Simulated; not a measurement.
Species: Be2+. Configuration: 1s1 6p1 (not the ground configuration).

All-electron calculation, non-relativistic Kohn-Sham, TPSS, spin-polarised, spherical densities, point nucleus; open shells are filled with parallel spins first; meta-GGA in the generalised Kohn-Sham scheme. Program: a radial shooting solver on a logarithmic mesh with Libxc functionals.

Energy parts (eV):
part                    energy
total                 -221.452
kinetic                221.432
electron-nucleus      -444.890
Hartree                 37.077
exchange-correlation   -35.071

Orbitals (lengths in bohr, moments of r in powers of bohr; r(max) is where P^2 peaks):
| orbital | occ. | eigenvalue (eV) | <r^2> | r(max) | <r> |
|---|---|---|---|---|---|
| 1s up | 1 | -191.8987 | 0.1893 | 0.2496 | 0.3761 |
| 6p up | 1 | -3.2889 | 304.1 | 18.72 | 16.51 |

The highest occupied level is 6p up at -3.289 eV. Summed over all electrons, <r^2> = 304.3 bohr^2, which gives a Langevin (diamagnetic) susceptibility term of -241 x 10^-6 cm^3/mol. Spin moment in Bohr magnetons: 2. The density falls to 0.001 e/bohr^3 at r = 1.27 bohr. The spin density at the nucleus is 20.46 e/bohr^3 (1s 20.46), a Fermi contact field of 1.07e+03 T.

Cost: the run behind this took 0.16 s on one thread (processor not recorded).
